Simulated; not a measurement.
An input meant for GaO₃H₃ (charge 0, singlet; scaled by 1.05).

```yaml
crystal:
  periodic: [true, true, true]
  atoms:
    - {symbol: Ga, position_ang: [0.067533, -0.058194, -0.218833]}
    - {symbol: O, position_ang: [0.133053, 0.455123, -2.025195]}
    - {symbol: O, position_ang: [0.824238, -1.732934, 0.204897]}
    - {symbol: O, position_ang: [-0.742478, 1.133791, 1.011420]}
    - {symbol: H, position_ang: [0.752330, -1.946092, 1.202734]}
    - {symbol: H, position_ang: [-0.302112, 1.374307, -2.144267]}
    - {symbol: H, position_ang: [-0.732555, 0.773999, 1.969244]}
basis:
  gaussian: {orbitals: def2-SVPD}
hamiltonian: {xc: {name: wB97M-V}}
scf: {lower_state_search: full}
output: {forces: true}
```

```sh
$ dft run in.yaml --threads 4 --pin off --events-out ev --progress --plain --max-ram 3916MiB
```

Output, abridged:

```
Error: YAML parse error: error: line 2 column 3: crystal: missing field `lattice` (a structure is typed as `lattice` and `atoms`, a molecule's as `atoms` in Å alone, or read from a run's directory, `checkpoint`)
 --> <input>:2:3
1 | crystal:
2 |   periodic: [true, true, true]
3 |   atoms:
4 |     - {symbol: Ga, position_ang: [0.067533, -0.058194, -0.218833]}
```

In this input the species is marked periodic without a cell. The input was rejected before any iteration.

The run behind this (7 atoms in its input) lasted 0.05 s of wall time on 4 threads of Arm Neoverse V1. The host was shared, so the time is rough. The program was a development build.
